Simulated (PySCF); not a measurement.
Ranking problems on computed properties.

Each SMILES stands for a single optimised conformer of the isolated species, non-relativistic unless stated; the electronic structure was computed with PySCF and density fitting.

Dipoles, sizes and rotational constants follow the conformer. The torsions of the flexible species, by atom-mapped SMILES:
- `[CH3:1][CH2:2][C@@H:3]([CH3:4])[CH2:5][SiH:6]([F:7])[F:8]`: C1–C2–C3–C4 68°, C2–C3–C5–Si6 66°, C3–C5–Si6–F7 154°
- `[CH3:1][CH2:2][P:3]([CH2:4][CH3:5])[C:6]([F:7])=[C:8]([F:9])[F:10]`: C1–C2–P3–C4 -173°, C2–P3–C4–C5 173°, C2–P3–C6–F7 -49°
- `[CH2:1]=[CH:2][P:3]([CH2:4][CH2:5][CH3:6])[C:7]([F:8])([F:9])[F:10]`: C1–C2–P3–C4 -138°, C2–P3–C4–C5 78°, P3–C4–C5–C6 179°, C2–P3–C7–F8 -73°
- `[CH3:1][CH:2]([CH3:3])[CH2:4][SiH2:5][SiH2:6][CH2:7][F:8]`: C1–C2–C4–Si5 176°, C2–C4–Si5–Si6 -45°, C4–Si5–Si6–C7 -60°, Si5–Si6–C7–F8 50°
- `[CH2:1]=[CH:2][C:3](=[O:4])[O:5][CH:6]([CH3:7])[CH3:8]`: C1–C2–C3–O4 -1°, C2–C3–O5–C6 180°, C3–O5–C6–C7 83°
- `[CH2:1]=[C:2]([CH3:3])[CH2:4][C@@H:5]1[SiH2:6][C@@H:7]1[O:8][CH3:9]`: C1–C2–C4–C5 101°, C2–C4–C5–Si6 -74°, Si6–C7–O8–C9 -163°
- `[CH3:1][S@@:2](=[O:3])[CH2:4][C:5](=[O:6])[O:7][SiH3:8]`: C1–S2–C4–C5 60°, S2–C4–C5–O6 -113°, C4–C5–O7–Si8 -177°
- `[CH3:1][CH2:2][Si@H:3]([CH2:4][SiH3:5])[SiH2:6][CH2:7][F:8]`: C1–C2–Si3–C4 -62°, C2–Si3–C4–Si5 171°, C2–Si3–Si6–C7 61°, Si3–Si6–C7–F8 49°

The conformers of `CC#C[C@H]1[SiH2][SiH2]CC=C1Cl` aren't listed.

Question: Rank by HOMO energy, highest first (PBE0/pcSseg-1 at GFN2-xTB geometries).
A. `C=CP(CCC)C(F)(F)F`
B. `CC#C[C@H]1[SiH2][SiH2]CC=C1Cl`
C. `CCP(CC)C(F)=C(F)F`
D. `CC[C@@H](C)C[SiH](F)F`

Answer: B (-6.71 eV), C (-7.25 eV), A (-7.60 eV), D (-8.78 eV).

Question: Give the two extremes of that set in hartree.

Answer: `CC[C@@H](C)C[SiH](F)F`: -0.323 Eh; `CC#C[C@H]1[SiH2][SiH2]CC=C1Cl`: -0.246 Eh.

Question: Rank by HOMO–LUMO gap, highest first (PBE0/pcSseg-1 at GFN2-xTB geometries).
A. `C=CC(=O)OC(C)C`
B. `C=CP(CCC)C(F)(F)F`
C. `O([C@H]1[SiH2][C@H]1CC(=C)C)C`
D. `CC(C)C[SiH2][SiH2]CF`

Answer: D (8.18 eV), C (6.95 eV), B (6.84 eV), A (6.72 eV).

Question: Rank by dipole moment, lowest first (PBE0/pcSseg-1 at GFN2-xTB geometries).
A. `CO[C@@H]1[C@H](CC(=C)C)[SiH2]1`
B. `C[Si@H]1C=CC(=O)O1`
C. `C[S@@](=O)CC(=O)O[SiH3]`
D. `C([C@H](C)CC)[SiH](F)F`
E. `CC(C)C[SiH2][SiH2]CF`

Answer: E (0.71 D), A (1.47 D), D (2.79 D), C (3.11 D), B (4.95 D).

Question: Rank by smallest rotational constant, highest first (GFN2-xTB).
A. `CC[C@@H](C)C[SiH](F)F`
B. `C(P(C(=C(F)F)F)CC)C`
C. `CC[Si@H](C[SiH3])[SiH2]CF`
D. `C=CC(=O)OC(C)C`
E. `O=C1C=C[Si@@H](O1)C`

Answer: E (1.420 GHz), D (1.015 GHz), A (0.737 GHz), B (0.675 GHz), C (0.567 GHz).

Timing: 10 timed runs behind this (PBE0/pcSseg-1 NMR shielding; inputs of 13 to 23 atoms) took 26 s to 2.4 min of wall time each (median 41 s), on one thread of various Arm Neoverse and Intel Xeon processors (where recorded). Some hosts were shared, so the times are rough.
